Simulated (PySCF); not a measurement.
Isomers of C5H4FN3, one GFN2-xTB conformer each. Single-point energies are computed at PBE0/pcSseg-1 (PySCF, gas phase, no added dispersion term), electronic only.

Question: Rank them by PBE0/pcSseg-1 energy, lowest first (kcal/mol).
A. `[CH2:1]=[CH:2][c:3]1[n:4][cH:5][n:6][c:7]([F:8])[n:9]1` with C1–C2–C3–N4 180°
B. `[CH2:1]=[CH:2][c:3]1[n:4][n:5][n:6][cH:7][c:8]1[F:9]` with C1–C2–C3–N4 0°

Answer: A (0.0), B (56.7).

As drawn, the higher has an N–N linkage, which the lower lacks. GFN2-xTB itself gives, in the same order: 0.0, 44.9. Both levels put the same isomer lowest.

Which frontier levels, dipoles and rotational constants go with these structures?

| SMILES | HOMO (eV, PBE0/pcSseg-1) | LUMO (eV) | dipole (D) | A, B, C (MHz) |
| --- | --- | --- | --- | --- |
| C=Cc1ncnc(F)n1 | -8.25 | -2.45 | 2.23 | 3155, 1424, 981.1 |
| C=Cc1nnncc1F | -7.38 | -2.51 | 3.76 | 2609, 1680, 1022 |

Of two timed runs behind this (PBE0/pcSseg-1 NMR shielding; inputs of 13 atoms), the shorter took 17 s of wall time and the longer 63 s, on one thread of Arm Neoverse V2 (where recorded). Some hosts were shared with other jobs, which can slow a run.
